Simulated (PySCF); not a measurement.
Species: C7H7N.
Z-matrix (Å and degrees, PBE0-D3(BJ)/def2-SVP geometry), rows numbered from 1:
```
C 
C   1  1.3368
C   2  1.4704  1  123.82
C   3  1.4032  2  120.17  1  -179.84
C   4  1.3911  3  119.20  2   179.94
C   5  1.3915  4  118.73  3     0.03
C   6  1.3976  5  117.91  4    -0.00
N   7  1.3239  6  123.70  5    -0.01
H   1  1.0933  2  119.99  3    -0.01
H   1  1.0921  2  121.38  3   179.97
H   2  1.0950  1  120.26  3  -179.96
H   4  1.0924  3  119.88  2    -0.01
H   5  1.0929  4  120.48  3  -179.97
H   6  1.0918  5  121.58  4   179.99
H   7  1.0968  6  119.95  5   179.99
```

Computed with PySCF at CAM-B3LYP/def2-SVPD, non-relativistic, on one gas-phase PBE0-D3(BJ)/def2-SVP geometry that isn't relaxed in the solvent. The solvent is an IEF-PCM continuum (Bondi radii, 1.10 Å for H, scaled by 1.2), and excitations are vertical TDDFT with non-equilibrium linear response and a frozen core. The model holds no explicit solvent molecules, cavitation or dispersion.

Gas-phase singlets (H = HOMO, L = LUMO):

```json
{"state": "S1", "E (eV)": "4.702", "λ (nm)": "264", "f": "0.002", "leading configuration": "H-1→L 94%"}
{"state": "S2", "E (eV)": "4.914", "λ (nm)": "252", "f": "0.236", "leading configuration": "H→L 76%"}
{"state": "S3", "E (eV)": "5.310", "λ (nm)": "233", "f": "0.001", "leading configuration": "H-1→L+1 94%"}
{"state": "S4", "E (eV)": "5.539", "λ (nm)": "224", "f": "0.243", "leading configuration": "H→L+1 57%"}
{"state": "S5", "E (eV)": "6.536", "λ (nm)": "190", "f": "0.096", "leading configuration": "H-2→L 55%"}
```

Problem. How does the list change in chloroform (ε = 4.711)?

Solution. 
```json
{"state": "S1", "E (eV)": "4.781", "λ (nm)": "259", "f": "0.003", "leading configuration": "H-1→L 94%", "change by rank (eV)": "+0.079"}
{"state": "S2", "E (eV)": "4.805", "λ (nm)": "258", "f": "0.364", "leading configuration": "H→L 86%", "change by rank (eV)": "-0.109"}
{"state": "S3", "E (eV)": "5.437", "λ (nm)": "228", "f": "0.001", "leading configuration": "H-1→L+1 94%", "change by rank (eV)": "+0.127"}
{"state": "S4", "E (eV)": "5.489", "λ (nm)": "226", "f": "0.251", "leading configuration": "H→L+1 65%", "change by rank (eV)": "-0.050"}
{"state": "S5", "E (eV)": "6.470", "λ (nm)": "192", "f": "0.171", "leading configuration": "H-2→L 61%", "change by rank (eV)": "-0.066"}
```

Problem. Give the list for dichloromethane (ε = 8.93), n² = 2.03.

Solution. 
| state | E (eV) | λ (nm) | f | leading configuration | change by rank (eV) |
| --- | --- | --- | --- | --- | --- |
| S1 | 4.802 | 258 | 0.003 | H-1→L 94% | +0.100 |
| S2 | 4.806 | 258 | 0.360 | H→L 86% | -0.108 |
| S3 | 5.468 | 227 | 0.001 | H-1→L+1 94% | +0.158 |
| S4 | 5.499 | 225 | 0.246 | H→L+1 64% | -0.040 |
| S5 | 6.476 | 191 | 0.172 | H-2→L 61% | -0.060 |

Problem. The ground-state energy changes by -0.169 eV from gas to dichloromethane. By how much does the total energy of gas-phase S4 change?

Solution. E(S4) = E(S0) + excitation energy, so it changes by -0.169 − 0.040 = -0.209 eV: it is lowered more than the ground state, which is what a red shift means. This is the vertical state, with the slow part of the continuum still set for S0.

Problem. How do the frontier levels move from gas to dichloromethane?

Solution. 
```
orbital  gas (eV)  solvent (eV)  change (eV)                   Löwdin shares, gas              Löwdin shares, solvent
 LUMO+2      1.45          1.57        +0.12  C5 15 %, C4 13 %, H13 11 %, C6 10 %  C7 13 %, C5 12 %, C4 11 %, C2 10 %
 LUMO+1      0.43          0.45        +0.02   C4 22 %, C7 21 %, C5 15 %, N8 12 %  C7 22 %, C4 21 %, C5 15 %, N8 12 %
   LUMO     -0.33         -0.38        -0.05   C1 16 %, C3 14 %, N8 13 %, C6 13 %  C1 17 %, C3 14 %, N8 13 %, C2 12 %
   HOMO     -8.01         -8.05        -0.04   C1 21 %, C2 17 %, C6 14 %, C3 11 %  C1 21 %, C2 16 %, C6 15 %, C3 12 %
 HOMO-1     -8.87         -9.01        -0.14     N8 58 %, C7 11 %, C3 9 %, C6 5 %    N8 56 %, C7 11 %, C3 9 %, C6 6 %
 HOMO-2     -9.55         -9.57        -0.02   N8 24 %, C5 20 %, C4 19 %, C7 14 %  N8 24 %, C5 22 %, C4 19 %, C7 13 %
 HOMO-3    -10.24        -10.28        -0.04   C2 22 %, C6 17 %, C1 15 %, C3 13 %  C2 23 %, C1 16 %, C6 16 %, C3 12 %
```

The HOMO–LUMO gap goes from 7.68 to 7.67 eV. Rows go by rank; for LUMO+2 the atom shares or the degeneracy differ between the runs, so the row needn't follow one orbital.

Time and hardware: 3 timed runs behind this (TDDFT CAM-B3LYP/def2-SVPD; inputs of 15 atoms) took 98 s to 2.7 min of wall time each, on one thread (processor not recorded).
